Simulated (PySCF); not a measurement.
A series of related compounds: `InChI=1S/C4H11PS/c1-4(2)3-5-6/h4H,3,5H2,1-2H3`; `CC(C)C[P@@H](=S)C1CC1`, C7H15PS; `InChI=1S/C6H13OPS/c1-5(2)4-8(9)6(3)7/h5,8H,4H2,1-3H3`; `CC(C)C[P@H](=S)C[SiH3]`, C5H15PSSi.

[PySCF 2.14.0 with density-fitted response routines: shieldings: GIAO PBE0/pcSseg-1; GFN2-xTB geometry; a single conformation; isolated molecule; non-relativistic Hamiltonian; averaged over atoms made equivalent by symmetry, fast rotation or ring inversion]

References, each an isolated molecule treated in the same way: 33S (503.73 ppm) vs CS2; 31P (318.38 ppm) against H3PO4.

Task: How does the 33S shift change along the series?

Result: 
| compound | change | δ (ppm) | HOMO–LUMO gap (eV) |
| --- | --- | --- | --- |
| CC(C)C[PH2]=S | base | -363 | 7.18 |
| CC(C)C[P@@H](=S)C1CC1 | H replaced by cPr | -286 | 7.03 |
| CC(=O)[P@@H](=S)CC(C)C | H replaced by COCH3 | -298 | 5.01 |
| CC(C)C[P@H](=S)C[SiH3] | H replaced by CH2SiH3 | -286 | 6.93 |

Task: How does the 31P shift change along the series?

Result: 
```tsv
compound	change	δ (ppm)	HOMO–LUMO gap (eV)
CC(C)C[PH2]=S	base	-55.7	7.18
CC(C)C[P@@H](=S)C1CC1	H replaced by cPr	25.0	7.03
CC(=O)[P@@H](=S)CC(C)C	H replaced by COCH3	-5.7	5.01
CC(C)C[P@H](=S)C[SiH3]	H replaced by CH2SiH3	-5.8	6.93
```

Cost: 4 timed runs behind this (PBE0/pcSseg-1 NMR shielding; inputs of 17 to 24 atoms) needed 58 s to 3.5 min of wall time each, on one thread of Arm Neoverse V1 (where recorded). Some hosts were shared with other jobs, which can slow a run.
